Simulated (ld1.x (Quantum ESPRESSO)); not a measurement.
**Logarithmic derivatives: I, TM**

| Item | Value |
| --- | --- |
| Element | iodine |
| Generator | ld1.x (Quantum ESPRESSO) 7.5 |
| Type | norm-conserving Troullier–Martins (Kleinman–Bylander form) |
| Functional | PBEsol |
| Relativity | scalar-relativistic |
| Frozen core | [Kr] |
| Valence charge | 17 |
| Reference configuration | 4d10 5s2 5p5 |
| Partial waves | 5p (bound): rc 1.95 bohr; 4d (bound): rc 0.80 bohr; 5s (bound): rc 1.65 bohr |
| Local potential | the s channel |
| Core correction | Bessel-smoothed model core inside 0.40 bohr |

The phase is arctan(r·u′/u) with u = r·R(r), unwrapped; energies in Ry, scanned from -6 to 5 Ry. A pole is an energy at which the radial function vanishes at the test radius. The pseudo phase is shifted by a multiple of π to meet the all-electron one at the reference energy, and phase errors are pseudo minus all-electron; the curves can meet again beyond the range given. Levels narrower than the energy grid can be missing from the lists of poles.

```tsv
channel	radius (bohr)	reference energy (Ry)	poles, all-electron	poles, pseudo	unbroken range about the reference energy with phases within 0.05 rad	phase error 1 Ry above the reference energy (rad)
s	2.14	-1.28	1.05	0.97	below 3.5	-0.003
p	2.14	-0.52	2.83	2.66	the whole range	-0.004
d	2.14	-3.69	-3.58	-3.58	below -0.2	+0.006
```

Phases in the p channel:

```csv
E (Ry),all-electron,pseudo
-6.00,1.354,1.351
-5.74,1.347,1.344
-5.48,1.340,1.337
-5.22,1.332,1.329
-4.96,1.323,1.320
-4.70,1.313,1.310
-4.44,1.302,1.299
-4.18,1.290,1.287
-3.92,1.276,1.273
-3.66,1.260,1.257
-3.40,1.242,1.238
-3.14,1.220,1.216
-2.88,1.193,1.190
-2.62,1.161,1.157
-2.36,1.121,1.117
-2.10,1.069,1.065
-1.84,1.000,0.996
-1.58,0.904,0.901
-1.32,0.766,0.763
-1.06,0.557,0.555
-0.80,0.246,0.245
-0.54,-0.163,-0.163
-0.28,-0.563,-0.564
-0.02,-0.862,-0.864
0.24,-1.060,-1.063
0.50,-1.193,-1.197
0.76,-1.286,-1.291
1.02,-1.353,-1.359
1.28,-1.405,-1.412
1.54,-1.446,-1.453
1.80,-1.479,-1.488
2.06,-1.507,-1.517
2.32,-1.532,-1.542
2.58,-1.553,-1.564
2.84,-1.572,-1.584
3.10,-1.589,-1.603
3.36,-1.606,-1.621
3.62,-1.621,-1.639
3.88,-1.636,-1.656
4.14,-1.651,-1.674
4.40,-1.666,-1.692
4.66,-1.681,-1.711
4.92,-1.696,-1.732
```

The run behind this took 2.3 s (wall time) on one thread (processor not recorded).
